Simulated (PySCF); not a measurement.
Method: shielding tensors at PBE0/pcSseg-1 (GIAO), geometry: GFN2-xTB, in PySCF 2.14 (equivalent nuclei averaged, single conformer, gas phase, relativity neglected).

Chemical shifts δ = σref − σ; TMS for 1H (31.72 ppm) and 13C (186.93 ppm), all at this level. Shifts are as computed. Against solution values, carbons near 30 ppm lie about +3 ppm off and those near 130 ppm about +5 ppm. Of 1309 compounds with measured shifts, 239 miss one by over three times the rms of a fit or turn the order of signals round; such compounds aren't used in these exercises.

Q: Order these molecules by the shift of their most deshielded carbon, lowest δ first.
A. C=CC/C=C\C(F)=C\F
B. C=CCC=C(C)C
C. FC(F)F

A: C (124.4 ppm, CF3 carbon), B (147.0 ppm, alkene CH), A (159.7 ppm, fully substituted alkene carbon).

Q: Order these molecules by the shift of their most deshielded carbon-bound hydrogen, lowest δ first.
A. C#Cc1cncn1[SiH3]
B. C=CC/C=C\C(F)=C\F
C. C=CCC=C(C)C

A: C (5.86 ppm, hydrogen on an alkene CH), B (6.70 ppm, hydrogen on an alkene CH), A (7.83 ppm, hydrogen on an aromatic CH next to a ring nitrogen).

Q: How many 13C and 1H signals does each give (equivalence by symmetry and fast rotation, but not about amide C–N or C=N bonds)? `FC(F)F`, `C#Cc1cncn1[SiH3]`, `C=CC/C=C\C(F)=C\F`, `C=CCC=C(C)C`

A: FC(F)F: 1 C, 1 H; C#Cc1cncn1[SiH3]: 5 C, 4 H; C=CC/C=C\C(F)=C\F: 7 C, 7 H; C=CCC=C(C)C: 7 C, 7 H.

Time and hardware: 4 timed runs behind this (PBE0/pcSseg-1 NMR shielding; inputs of 5 to 19 atoms) took 5.2 to 56 s of wall time each, on one thread of Arm Neoverse N1 or Arm Neoverse V2 (where recorded). Some hosts were shared with other jobs, which can slow a run.
